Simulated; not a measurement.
Task: The table gives one normalised radial function P(r) = r R(r) of Fm2+ in [Hg] 5f12 6p5.5 6f0.5 (r in bohr). Method: scalar-relativistic Kohn-Sham, LDA (Slater exchange, VWN5 correlation), spin-polarised, spherical densities, finite nucleus; open shells are filled with parallel spins first (spin-orbit coupling, left out, can overturn this in heavy ions); Fermi nuclear charge, rms radius 5.89 fm (estimated from 0.836 A^(1/3) + 0.57 fm); computed with a radial shooting solver on a logarithmic mesh with Libxc functionals.

r	P
0.001645	0.1157
0.002723	0.1400
0.004507	0.1488
0.007521	0.1164
0.01245	0.0150
0.02061	-0.1424
0.03439	-0.2134
0.05692	0.0232
0.09422	0.3062
0.1572	-0.1369
0.2603	-0.3094
0.4308	0.5734
0.7189	-0.2502
1.19	-1.0787
1.97	-0.4290
3.287	-0.0345
5.441	-0.0003
9.006	0.0000
15.03	0.0000

Which n and l does it have? It may be an empty orbital.

Result: n = 6, l = 0: the number of nodes gives n - l - 1 = 5, the rise at small r (about r^(l+1), flatter next to the nucleus through relativity) gives l, and the extent must fit the shell. The curve is that of 6s down; the table hardly tells the two spins apart. 6s down: eigenvalue -78.553 eV, 5 radial nodes at r = 0.0131, 0.0552, 0.142, 0.311, 0.662 bohr, <r> = 1.25 bohr, 90 % of the charge inside 1.78 bohr.

Time and hardware: the run behind this took 0.45 s on one thread of Arm Neoverse N1. The host was shared with other jobs.
